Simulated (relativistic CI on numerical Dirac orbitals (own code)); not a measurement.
Computed by Dirac-Coulomb-Breit CI, orbitals from a KLI potential per configuration, a model potential for QED, unscaled Slater integrals (own radial code, finite nucleus).

Configuration list (outside the closed core [Ne]): 3s2.3p6.3d8, 3s2.3p5.3d9, 3s2.3p4.3d10, 3s.3p6.3d9, 3p6.3d10, 3s.3p5.3d10, 3s2.3p6.3d7.4s, 3s2.3p6.3d7.4p, 3s2.3p4.3d9.4s, 3s2.3p6.3d7.4d, 3s2.3p5.3d8.4s, 3s2.3p6.3d7.4f, 3s2.3p4.3d9.4p, 3s2.3p6.3d6.4s2, 3s2.3p5.3d8.4p, 3s2.3p4.3d9.4d, 3s2.3p6.3d6.4s.4p, 3s.3p5.3d9.4s, 3s2.3p5.3d8.4d, 3s2.3p6.3d6.4s.4d, 3s2.3p6.3d7.5s, 3s2.3p6.3d6.4p2, 3s2.3p5.3d7.4s2, 3s2.3p5.3d8.4f, 3s.3p5.3d9.4p, 3s2.3p6.3d7.5p, 3s.3p6.3d8.4s, 3s2.3p6.3d6.4p.4d, 3s2.3p6.3d7.5d, 3s2.3p5.3d7.4s.4p, 3s.3p5.3d9.4d, 3s2.3p6.3d7.5f, 3s2.3p6.3d7.5g, 3p6.3d9.4s, 3s.3p6.3d8.4p, 3s2.3p4.3d8.4s2. Levels of other configurations are missing.

At this charge energies of transitions that change n are usually good to better than 1 %, and those within a shell (Δn = 0) to a few per cent.

Outline of the computed level scheme of Bh LXXXII. Lowest level of each configuration: 3s2.3p6.3d8 3F_4 at 0.00 eV; 3s2.3p5.3d9 3F°_4 at 987.44 eV; 3s2.3p4.3d10 3P_2 at 2026.55 eV; 3s.3p6.3d9 3D_3 at 3568.36 eV; 3s2.3p6.3d7.4s 5F_5 at 3798.74 eV; 3s2.3p6.3d7.4p 3F°_4 at 3983.17 eV.

Some strong electric-dipole decays among the lowest 45 levels: 3s2.3p4.3d10 1D_2 → 3s2.3p5.3d9 3F°_3 (1.4e+14 s⁻¹); 3s2.3p5.3d9 3D°_1 → 3s2.3p6.3d8 3F_2 (1.2e+14 s⁻¹); 3s.3p6.3d9 3D_3 → 3s2.3p5.3d9 3F°_4 (1.0e+14 s⁻¹); 3s2.3p5.3d9 3F°_3 → 3s2.3p6.3d8 1G_4 (9.4e+13 s⁻¹); 3s.3p6.3d9 3D_2 → 3s2.3p5.3d9 3F°_3 (7.4e+13 s⁻¹); 3s2.3p5.3d9 3F°_2 → 3s2.3p6.3d8 3F_2 (6.6e+13 s⁻¹); 3s.3p6.3d9 1D_2 → 3s2.3p5.3d9 1D°_2 (5.8e+13 s⁻¹); 3s2.3p5.3d9 3P°_2 → 3s2.3p6.3d8 3P_2 (5.2e+13 s⁻¹).

LS names give the leading component of a level, which can be under half, so a name can repeat, a term be missing and a line seem to break the LS rules.

The run behind this took 12 s (wall time) on one thread (processor not recorded).
